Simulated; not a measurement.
`OCO[SiH2]F` + `[CH3][ZnH]` → `[CH3][Zn][CH2]O` + `O[SiH2]F`  (formal exchange of groups at a C–O bond)

Program: an electronic-structure code. Geometries: PBE0-D4/def2-TZVP. ΔE: electronic, gas phase. CBS: MP2 limit from def2 TZ/QZ plus the TZ coupled-cluster correction, frozen cores. DFT in def2-TZVPP. B3LYP here is the variant with VWN-RPA as its local correlation; programs differ in this. Scalar relativity is left out up to krypton. One conformer a species, not always the lowest.

```csv
level,ΔE (kJ/mol)
PBE-D4,-9.4
PBE0-D4,-3.7
B3LYP-D4,-1.9
ωB97X-V,1.9
B3LYP,-6.8
MP2/def2-TZVPP,-11.5
CCSD/def2-TZVPP,-1.9
HF/CBS(def2),17.5
```

Question: What does CCSD(T)/CBS give? (An estimate is asked.)

Answer: Computed: -11.0 kJ/mol. The listed levels differ from it by 1.6, 7.3, 9.1, 12.9, 4.2, -0.5, 9.1, 28.5 kJ/mol.

Largest T1 diagnostic among the species: 0.014.

The D4 term adds +4.8 kJ/mol with B3LYP and +2.6 kJ/mol with PBE0; it sums over pairs of atoms, weighted by their polarisabilities, and B3LYP, whose exchange is more repulsive, gets the larger term. In def2-TZVPP, CCSD(T) changes the Hartree–Fock value by −22.3 kJ/mol (the triples alone add −1.9 kJ/mol) and MP2 changes it by −30.0 kJ/mol.

CCSD(T)/CBS has its own doubt, a few kJ/mol, so smaller differences from it don't rank the levels.

Wall times of runs on species here (6 to 10 atoms): PBE-D4/def2-TZVPP single point (4 runs), 0.9 to 2.4 s each; CCSD(T)/def2-TZVPP single point (2 runs), 16 s to 2 min each. They ran on 2 to 4 threads of Arm Neoverse V1 or Arm Neoverse V2 (where recorded). Some hosts were shared, so the times are rough. The program was a development build.
